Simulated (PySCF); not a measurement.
## Finite-field polarisability of Br⁺ (bromine, charge +1)

[Ar] 3d10 4s2 4p4, high-spin 3P determinant. All numbers are calculated (PySCF 2.14, a scalar-relativistic core potential, in aug-cc-pVTZ-PP with one added diffuse shell each of s, d, f type with ECP10MDF (7s5p5d3f, 68 functions)). Frozen: 3s2 3p6 3d10. Energy changes in a uniform field (μhartree):

```json
{"axis": "x", "F (au)": "0.0041", "HF": "-101.547", "MP2": "-101.756", "CCSD": "-101.515", "CCSD(T)": "-101.643"}
{"axis": "x", "F (au)": "0.0082", "HF": "-406.264", "MP2": "-407.105", "CCSD": "-406.145", "CCSD(T)": "-406.658"}
{"axis": "y", "F (au)": "0.0039", "HF": "-97.673", "MP2": "-98.743", "CCSD": "-98.565", "CCSD(T)": "-98.829"}
{"axis": "y", "F (au)": "0.0078", "HF": "-390.818", "MP2": "-395.106", "CCSD": "-394.396", "CCSD(T)": "-395.453"}
```

By symmetry the remaining axis equals x.

**Question.** Derive α along x at CCSD(T) from the two fields.

**Answer.** With ΔE = −αF²/2 − γF⁴/24, α = −(16 ΔE(F) − ΔE(2F))/(6F²) = 12.09 bohr³.

**Question.** And the mean polarisability at each level?

**Answer.** The components xx, yy, zz at CCSD(T) are 12.09, 12.99, 12.09, the third axis being equal by symmetry to one of the two computed. Means: HF 12.33, MP2 12.40, CCSD 12.37, CCSD(T) 12.39 bohr³.
